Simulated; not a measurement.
Reactions of C2H6AlFS (`[CH3][AlH][CH](F)S`).

Gas-phase electronic energies from the program, PBE0-D4/def2-TZVP geometries. CCSD(T)/CBS is the MP2 limit (def2-TZVPP, def2-QZVPP) plus CCSD(T) − MP2 in def2-TZVPP, frozen cores. This one scheme is used for every species. Functionals use def2-TZVPP. B3LYP here is the variant with VWN-RPA as its local correlation; programs differ in this. For Ga outer-core shells are correlated without core-valence functions, which leaves a few kJ/mol of doubt a bond. Scalar relativity is left out up to krypton. One conformer a species, not always the lowest. Close contacts that the SMILES don't draw, and that count in the energies: S···Al 2.59 Å in `[CH3][AlH][CH](F)S`.

| reaction | PBE0-D4 (kJ/mol) | B3LYP-D4 (kJ/mol) | CCSD(T)/CBS(def2) (kJ/mol) |
| --- | --- | --- | --- |
| `[CH3][AlH][CH](F)S` + `CCCOC` → `CC[CH2][AlH][CH3]` + `COC(F)S` | -8 | -11 | -12 |
| `[CH3][AlH][CH](F)S` + `S[SiH2][GaH2]` → `[CH3][AlH][SiH2][GaH2]` + `FC(S)S` | 90 | 94 | 93 |
| `[CH3][AlH][CH](F)S` + `NBO` → `[CH3][AlH][O]BN` + `FCS` | -132 | -148 | -144 |
| `[CH3][AlH][CH](F)S` + H–F → `[CH3][AlH][CH](F)F` + H₂S | 45 | 31 | 46 |
| `[CH3][AlH][CH](F)S` + CH₃SH → `[CH3][AlH][S]C` + `FCS` | -111 | -114 | -115 |

Largest T1 diagnostic: 0.013, for `[CH3][AlH][SiH2][GaH2]`.

Wall times of runs on species here (2 to 16 atoms): PBE0-D4/def2-TZVPP single point (15 runs), 0.15 to 3.9 s each; CCSD(T)/def2-TZVPP single point (15 runs), 0.25 s to 14 min each. They ran on 2 to 4 threads of various AMD EPYC, Arm Neoverse and Intel Xeon processors (where recorded). Some hosts were shared, so the times are rough. The program was a development build.
